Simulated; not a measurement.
Polarisability of neutral americium, [Rn] 5f7 7s2, at imaginary frequency. Calculated with a radial shooting solver on a logarithmic mesh with Libxc functionals: scalar-relativistic Kohn-Sham, LB94 model potential, spin-polarised, spherical densities, finite nucleus; open shells are filled with parallel spins first (spin-orbit coupling, left out, can overturn this in heavy ions); Fermi nuclear charge, rms radius 5.9048 fm. Response by self-consistent Sternheimer equations with the Hartree and adiabatic LDA kernel, the relativistic mass of each level held fixed and spin-orbit coupling left out.

w (hartree)  alpha1(iw) (bohr^3)
0.00266                    102.9
0.0143                     102.1
0.0360                     97.79
0.0697                     86.33
0.118                      67.50
0.186                      46.90
0.280                      30.41
0.413                      19.49
0.605                      12.71
0.892                      8.322
1.35                       5.232
2.12                       2.988
3.59                       1.455
6.94                      0.5381
17.5                      0.1186

Static values: alpha1 = 102.9 bohr^3 (15.26 angstrom^3; uncoupled 193.9). Recommended static value: 131 bohr^3 (Schwerdtfeger and Nagle, 2023 table).

Run time: the calculation behind this took 2.6 s (wall time) on one thread (processor not recorded).
